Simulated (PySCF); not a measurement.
C7H10F (charge +1).
SMILES with atom numbers: `[CH3:1][CH2:2][C@H:3]([F:4])[c:5]1[cH:6][c+:7]1[CH3:8]`

NICS = −σ at a ghost point: NICS(0) at the centroid of the ring atoms, NICS(1) 1 Å to either side along the normal of their mean plane, zz for the tensor component along that normal. Level: GIAO PBE0/pcSseg-1 (PySCF, non-relativistic, gas phase) on the GFN2-xTB geometry, one conformer.

Ring bond lengths (Å), with Mayer bond orders in brackets: C5–C6 1.378 (1.20), C6–C7 1.380 (1.19), C7–C5 1.407 (1.16).

Question: Give the NICS values of each ring in ppm.

Answer: 
```
    ring                                                          type  NICS(0)  NICS(1), two faces  NICS(1)zz, two faces  rms pucker (Å)  centre to ring atoms, mean (Å)
C5–C6–C7  3-membered carbocycle; bonds drawn aromatic by RDKit's count    -24.2       -14.1 / -14.4         -24.5 / -23.8            0.00                            0.80
```

Question: What can be read from them?

Answer: 
- C5–C6–C7: mean NICS(1)zz -24.2 ppm, shielded. NICS(0) lies 10 ppm below the mean NICS(1).

Question: What does the geometric index give? Use HOMA with the parameters of Krygowski (1993).

Answer: 
- C5–C6–C7: HOMA 0.95 = 1 − EN − GEO, with mean bond length 1.389 Å, EN = α(Ropt − mean)² = 0.000 and GEO = α × variance = 0.046.

Question: What field does 14.1 T along the ring normal induce along that normal at the second NICS(1) probe listed for ring C5–C6–C7, 1 Å off the ring?

Answer: NICSzz × B0 = -23.8 ppm × 14.1 T = -336 μT, against the applied field.

Question: What are the shieldings of the ring atoms and their hydrogens in the same run (means over atoms taken as equivalent)?

Answer: 
```tsv
atoms	environment	σ isotropic (ppm)	principal values of the symmetric part, first atom (ppm)
C5	unsaturated ring carbon	-8.8	-159.4, -55.3, 188.4
C6	unsaturated ring CH carbon	16.0	-93.6, -48.7, 190.2
C7	unsaturated ring carbon	-5.9	-152.2, -61.2, 195.8
H on C6	hydrogen on carbon	21.89	19.3, 22.0, 24.4
```

Shape of the structure used: `[CH3:1][CH2:2][C@H:3]([F:4])[c:5]1[cH:6][c+:7]1[CH3:8]`: C1–C2–C3–F4 -171°, C2–C3–C5–C6 -58°.

Timing: the PBE0/pcSseg-1 NMR shielding run behind this (18 atoms in its input) took 26 s (wall time) on one thread (processor not recorded).
